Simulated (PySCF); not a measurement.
A species of formula C7H13OP has this rotational fingerprint, computed with PBE0/pcSseg-1 in PySCF (dipole) on a GFN2-xTB geometry, gas phase:

```
Rotational constants : A = 2161, B = 1348, C = 1348 MHz
Dipole components    : |μa| = 4.64 D, |μb| = 0.00 D, |μc| = 0.00 D
Inertial defect      : -233.69 u·Å²
κ                    : -1.00
```

**Question.** Which structure is it? (One computed conformer of each.)
A. `[CH3:1][CH2:2][P@:3]1(=[O:4])[CH2:5][CH2:6][CH:7]=[C:8]1[CH3:9]` with C1–C2–P3–O4 -179°, C2–P3–C5–C6 -95°, P3–C5–C6–C7 -18°, C5–C6–C7–C8 14°, C2–P3–C8–C7 103°
B. `[CH3:1][C:2]#[C:3][P@@:4]([CH3:5])(=[O:6])[CH:7]([CH3:8])[CH3:9]` with C3–P4–C7–C8 -69°
C. `O=P12CCC(CC1)CC2`
D. `[CH:1]#[C:2][CH2:3][P@@:4]([CH3:5])(=[O:6])[CH:7]([CH3:8])[CH3:9]` with C2–C3–P4–C5 60°, C3–P4–C7–C8 -63°
E. `[CH2:1]=[CH:2][P@@H:3](=[O:4])[CH:5]1[CH2:6][CH2:7][CH2:8][CH2:9]1` with C1–C2–P3–O4 -2°, C2–P3–C5–C6 -167°, P3–C5–C6–C7 -77°, C5–C6–C7–C8 -40°, C6–C7–C8–C9 25°, C7–C8–C9–C5 1°

**Answer.** C. It is O=P12CCC(CC1)CC2, a prolate symmetric top, point group C3. The candidates at the same level (rigid rotor, commonest isotopes):

| SMILES | A (MHz) | B (MHz) | C (MHz) | μa (D) | μb (D) | μc (D) | Δ (u·Å²) | point group | rotor |
| --- | --- | --- | --- | --- | --- | --- | --- | --- | --- |
| O=P12CCC(CC1)CC2 | 2161 | 1348 | 1348 | 4.64 | 0.00 | 0.00 | -233.69 | C3 | prolate symmetric top |
| CC#C[P@@](C)(=O)C(C)C | 1999 | 862.5 | 736.9 | 2.00 | 1.11 | 3.86 | -152.98 | C1 | asymmetric top |
| C#CC[P@@](C)(=O)C(C)C | 1714 | 1116 | 954.4 | 1.81 | 1.75 | 2.34 | -218.09 | C1 | asymmetric top |
| C=C[P@@H](=O)C1CCCC1 | 2855 | 931.1 | 802.7 | 1.15 | 3.48 | 0.31 | -90.23 | C1 | asymmetric top |
| CC[P@]1(=O)CCC=C1C | 1482 | 1345 | 1230 | 1.18 | 2.99 | 2.96 | -306.09 | C1 | asymmetric top |

`C=C[P@@H](=O)C1CCCC1` has C 40 % too low; `CC[P@]1(=O)CCC=C1C` has A 31 % too low; `CC#C[P@@](C)(=O)C(C)C` has C 45 % too low; `C#CC[P@@](C)(=O)C(C)C` has C 29 % too low. In the right answer the symmetry axis of this C3 structure is a, so μb and μc vanish by symmetry. No structure here is proved a minimum.

Run times: 5 timed runs behind this (PBE0/pcSseg-1 NMR shielding; inputs of 22 atoms) took 41 s to 3.3 min of wall time each (median 2.1 min), on one thread of Arm Neoverse V2 (where recorded). Some hosts were shared with other jobs.
